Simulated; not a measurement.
Md69+, configuration [Ar] 3d10 4s2 4p2.

Method: Dirac Kohn-Sham, BLYP, spin-unpolarised, spherical densities, finite nucleus; open shells fill j = l - 1/2 first; Fermi nuclear charge, rms radius 5.89 fm (estimated from 0.836 A^(1/3) + 0.57 fm); computed with a radial shooting solver on a logarithmic mesh with Libxc functionals.

Energy parts (Ry):
| part | energy |
|---|---|
| total | -62919.0174 |
| kinetic | 83959.0681 |
| electron-nucleus | -155572.8692 |
| Hartree | 9474.8804 |
| exchange-correlation | -780.0967 |

Orbitals (lengths in bohr, moments of r in powers of bohr; r(max) is where P^2 peaks):
orbital  occ.  eigenvalue (Ry)      <r>      <r^2>    r(max)  <1/r>
1s1/2       2        -11052.20  0.01181  0.0001990  0.006778  146.4
2s1/2       2        -2409.057  0.04857   0.002871   0.04180  37.97
2p1/2       2        -2346.534  0.03869   0.001926   0.02887  38.05
2p3/2       4        -1892.006  0.05016   0.003069   0.03903  25.47
3s1/2       2        -855.8160   0.1253    0.01812    0.1178  13.89
3p1/2       2        -827.6177   0.1167    0.01602    0.1081  13.82
3p3/2       4        -715.9459   0.1359    0.02146    0.1274  10.48
3d3/2       4        -673.4020   0.1162    0.01577   0.09685  10.35
3d5/2       6        -651.7000   0.1217    0.01717    0.1018  9.747
4s1/2       2        -421.2590   0.2486    0.06986    0.2477  6.672
4p1/2       2        -408.6385   0.2427    0.06716    0.2412  6.602
4p3/2       0        -369.2128   0.2697    0.08267    0.2706  5.417

The highest occupied level is 4p1/2 at -5559.8 eV. The density falls to 0.001 e/bohr^3 at r = 0.65 bohr.

The run behind this took 0.09 s (wall time) on one thread (processor not recorded).
